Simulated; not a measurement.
Results of a calculation; reference values are marked as such.
Hf4+, configuration [Xe] 4f13 5d1 (not the ground configuration).

Level of theory: Dirac Kohn-Sham, OLYP, spin-unpolarised, spherical densities, finite nucleus; open shells are shared between the two j in proportion to 2j + 1; Fermi nuclear charge, rms radius 5.347 fm (a radial shooting solver on a logarithmic mesh with Libxc functionals).

Energy parts (hartree):
total: -15097.4409
kinetic: 16881.4826
electron-nucleus: -37467.5778
Hartree: 5802.3003
exchange-correlation: -313.6460

Orbitals (lengths in bohr, moments of r in powers of bohr; <r^-3> diverges for s and p1/2):
orbital,occ.,eigenvalue (hartree),<r^-3>,<r>,<1/r>,<r^4>,small-component weight
1s1/2,2,-2396.913,-,0.01899,83.76,6.630e-07,7.33e-02
2s1/2,2,-411.4760,-,0.07978,20.31,0.0001002,1.65e-02
2p1/2,2,-393.1725,-,0.06612,20.28,0.00006068,1.66e-02
2p3/2,4,-349.3881,14840,0.07385,17.23,0.00008640,1.51e-02
3s1/2,2,-95.27343,-,0.2082,7.451,0.003732,5.41e-03
3p1/2,2,-87.14305,-,0.1980,7.368,0.003309,5.35e-03
3p3/2,4,-77.75575,3320,0.2124,6.581,0.004301,4.92e-03
3d3/2,4,-63.98000,572.0,0.1862,6.474,0.002948,4.80e-03
3d5/2,6,-61.92985,491.1,0.1907,6.286,0.003195,4.68e-03
4s1/2,2,-20.70292,-,0.4674,3.130,0.08866,1.77e-03
4p1/2,2,-17.36655,-,0.4736,3.021,0.09761,1.68e-03
4p3/2,4,-15.20634,764.4,0.5062,2.747,0.1271,1.52e-03
4d3/2,4,-9.71506,114.7,0.5259,2.531,0.1668,1.33e-03
4d5/2,6,-9.31717,96.49,0.5372,2.465,0.1815,1.28e-03
5s1/2,2,-4.14418,-,1.107,1.214,2.753,3.95e-04
5p1/2,2,-3.15952,-,1.212,1.095,4.126,3.28e-04
5p3/2,4,-2.83890,112.4,1.302,1.004,5.493,2.87e-04
4f5/2,5.57143,-2.50734,16.87,0.6392,1.989,0.6231,8.84e-04
4f7/2,7.42857,-2.43934,16.10,0.6489,1.961,0.6666,8.65e-04
5d3/2,0.4,-1.52665,9.929,1.731,0.7423,19.37,1.62e-04
5d5/2,0.6,-1.49287,8.292,1.770,0.7242,21.10,1.55e-04

The highest occupied level is 5d5/2 at -40.623 eV. The electron density at the nucleus is 1.209e+06 e/bohr^3.

Timing: the run behind this took 0.19 s of wall time on one thread (processor not recorded).
